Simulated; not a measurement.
Reactions of C2H3F2In, SMILES `C=[CH][In]([F])[F]`.

Program: an electronic-structure code. Geometries: PBE0-D4/def2-TZVP. ΔE: electronic, gas phase. CCSD(T)/CBS is the MP2 limit (def2-TZVPP, def2-QZVPP) plus CCSD(T) − MP2 in def2-TZVPP, frozen cores. This one scheme is used for every species. Functionals use def2-TZVPP. B3LYP here is the variant with VWN-RPA as its local correlation; programs differ in this. Elements past krypton have def2 core potentials. For In, Se outer-core shells are correlated without core-valence functions, which leaves a few kJ/mol of doubt a bond. Scalar relativity is left out up to krypton. Each species was taken in one conformer, which may not be the lowest.

```csv
reaction,revPBE-D4 (kcal/mol),RPA@PBE/def2-TZVPP (kcal/mol),r2SCAN-D4 (kcal/mol),B3LYP-D4 (kcal/mol),CCSD(T)/CBS(def2) (kcal/mol)
`C=[CH][In]([F])[F]` + `CCCF` → `[CH3][In]([F])[F]` + `C=CCCF`,-4.2,-2.8,-4.1,-4.0,-3.6
`C=[CH][In]([F])[F]` + `N=C1C[SiH2]1` → `C=[CH][InH][F]` + `N=C1[SiH2]C1F`,35.9,37.1,37.2,37.3,40.7
`C=[CH][In]([F])[F]` + `FC(F)(F)C1=CC(C(F)(F)F)=[O+][Al-]([F])([F])[O]1` → `FC(F)(F)C1=CC(C(F)(F)F)=[O+][In-]([F])([F])[O]1` + `C=[CH][Al]([F])[F]`,30.6,28.8,31.6,31.5,28.1
`C=[CH][In]([F])[F]` + `CN[SiH3]` → `C=CN(C)[SiH3]` + `[F][InH][F]`,-1.9,2.5,-0.8,0.1,3.0
`C=[CH][In]([F])[F]` + H–F → `[F][In]([F])[F]` + ethylene,-7.7,-6.6,-8.7,-8.0,-6.4
`C=[CH][In]([F])[F]` + `C[Se]C#N` → `C[Se][In]([F])[F]` + `C=CC#N`,-31.1,-27.6,-32.9,-32.8,-31.5
```

Largest T1 diagnostic: 0.018, for `[F][In]([F])[F]`.

Wall-clock times of runs on species here (2 to 17 atoms): revPBE-D4/def2-TZVPP single point (19 runs), 0.15 to 4.2 s each on 2 to 11 threads, plus one NVIDIA H100 GPU for 2 of the runs; PBE0-D4/def2-TZVP vibrational analysis (17 runs), 1.2 s to 4.8 min each on 2 to 4 threads. They ran on various AMD EPYC, Arm Neoverse and Intel Xeon processors (where recorded). Some hosts were shared, and the program was a development build.
